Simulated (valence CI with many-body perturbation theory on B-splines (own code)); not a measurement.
**Fr5+ in brief**

Method: relativistic CI+MBPT: four valence electrons over a frozen Dirac-Fock core [Xe] 4f14 5d10, a basis of 11 s, 11 p, 9 d, 7 f, 5 g, 2 h, 1 i functions for each j, with the one-electron correlation potential Σ1 (screened to all orders), the two-electron term Σ2, the three-electron term Σ3, Breit, model QED; selected single and double excitations, second order for the rest, scaled by the run's own slope (own B-spline code, finite nucleus).

With an open or low-lying f shell, different configurations can be misplaced against each other by up to about 5,000 cm⁻¹. No measured spectrum was set against this ion. As an estimate, levels hold to about 250 cm⁻¹ or 0.2 % of their energy and the worst to 1 %, as in measured heavy ions of charge 2 to 7; those with d or f electrons hold less well. Core correlation moves these levels by up to 16000 cm⁻¹, and in measured spectra 5 to 20 % of such shifts remained as error; rates that hang on mixing are uncertain with them. The list stops below the first excitations out of the core.

Levels are named by their leading jj configuration (3d3/2^4 stands for four electrons in 3d with j = 3/2), which in mixed levels can hold well under half, so a name can repeat and another be missing.

Rates and lifetimes use the calculated energies. Strong lines usually hold to 10 to 20 %, long lifetimes can be off by a factor of two.

(1) What is the ground level?

(2) Among levels below 39.876 eV, which E1 lines absorb most strongly from the ground level?

(3) Name the longest-lived excited levels whose lifetime is computed, and their main decay.

(4) Where does the other parity begin?

(5) How well does LS coupling describe the low levels?

(6) What is the ionisation energy?

Answers

(1) (6s^2 6p1/2^2) J=0, composition 75 % 6s2 6p2 3P + 23 % 6s2 6p2 1S.

(2) to (6s^2 6p1/2 6d3/2) J=1 at 46.96 nm, f = 2.79; to (6s 6p1/2^2 6p3/2) J=1 at 57.84 nm, f = 0.373; to (6s 6p1/2 6p3/2^2) J=1 at 44.63 nm, f = 0.335.

(3) (6s^2 6p1/2 6p3/2) J=2 at 6.066 eV lives 16.2 ms, mostly by E2 to (6s^2 6p1/2^2) J=0; (5f7/2 6s^2 6p3/2) J=5 at 31.034 eV lives 951 μs, mostly by M1 to (5f7/2 6s^2 6p1/2) J=4; (6s^2 6p1/2 6p3/2) J=1 at 5.339 eV lives 931 μs, mostly by M1 to (6s^2 6p1/2^2) J=0.

(4) At (6s 6p1/2^2 6p3/2) J=2, 19.109 eV.

(5) Among the lowest 20 levels the leading LS term, summed over configurations, holds 62 % on average. For single configurations the figures are 57 % in LS and 83 % in jj coupling. Terms mix most in the J = 2 level at 26.830 eV, where the leading one holds 38 %.

(6) 68.11 eV; NIST lists 67 ± 2 eV (theoretical).

Cost: the run behind this took 8.2 min of wall time on one thread of Intel Xeon at 2.3 GHz. The host was shared with other jobs.
